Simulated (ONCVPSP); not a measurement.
## Before and after: ONCV potential for Am (Z = 95)

- Element: Am
- Generator: ONCVPSP 4.0.1
- Type: optimised norm-conserving Vanderbilt (ONCV)
- Functional: LDA (Perdew-Wang 92)
- Relativity: scalar-relativistic
- Frozen core: [Xe] 4f14 5d10 5f6
- Valence charge: 11
- Reference configuration: 6s2 6p6 6d1 7s2
- Partial waves: 6s+7s: rc 2.20 bohr, ncon 4, nbas 8, qcut 6.8 1/bohr, 3 projectors, debl 3.8 Ha; 6p: rc 2.40 bohr, ncon 3, nbas 6, qcut 6.7 1/bohr, 2 projectors, debl 3.6 Ha; 6d: rc 4.00 bohr, ncon 5, nbas 9, qcut 3.9 1/bohr, 2 projectors, debl 3.7 Ha
- Local potential: polynomial inside 1.95 bohr (lpopt 4, dvloc0 0 Ha)
- Core correction: polynomial model core, fcfact 0.2

Change: d: debl 0.65.

Cutoffs: the cutoffs (Ha) at which the residual kinetic energy of the hardest occupied pseudo-wave falls to 1 and 0.1 mHa per electron; they do not see the model core or the augmentation charge, which bear on the density cutoff. Errors are all-electron minus pseudo energies relative to the spin-unpolarised reference configuration.

Task: What does the change do?

Result: The potential gets neither clearly harder nor softer (14 Ha and 17 Ha → 14 Ha and 17 Ha); of the 3 tests that both files solve, the error grows in 0 and shrinks in 2 by more than 15 % and 0.3 meV (median size 18.3 → 15.0 meV); the range in which the d phases agree widens (upper end 0.2 → 2.0); neither file shows a bound ghost.

```tsv
quantity	base	changed
cutoff, loose	14 Ha	14 Ha
cutoff, tight	17 Ha	17 Ha
bound ghosts	none	none
GHOST(+) flags under 300 eV	d at 237.7 eV	none
tests with a reliable result	3 of 4	3 of 4
error for 6s2 6p6 6d1 7s1, meV [ΔE 7.27 eV]	-18	-15
error for 6s2 6p6 6d1 7s0, meV [ΔE 20.21 eV]	-101	-82
error for 6s2 6p6 6d2 7s0, meV [ΔE 9.28 eV]	-11	-9.7
s: phases at 2.23 bohr within 0.05 rad from the reference energy up to (Ha; the scan ends near 5)	to the end of the scan	to the end of the scan
p: phases at 2.44 bohr within 0.05 rad from the reference energy up to (Ha; the scan ends near 5)	to the end of the scan	to the end of the scan
d: phases at 4.06 bohr within 0.05 rad from the reference energy up to (Ha; the scan ends near 5)	0.2	2.0
rms error of d²Exc/dni dnj with the model core, mHa	4.97	4.97
```

The phases are scanned on a grid, which can step over a narrow ghost, so a range of agreement may be shorter than given.

Run times: of two timed runs behind this, the shorter took 5.8 s of wall time and the longer 5.9 s, on one thread (processor not recorded).
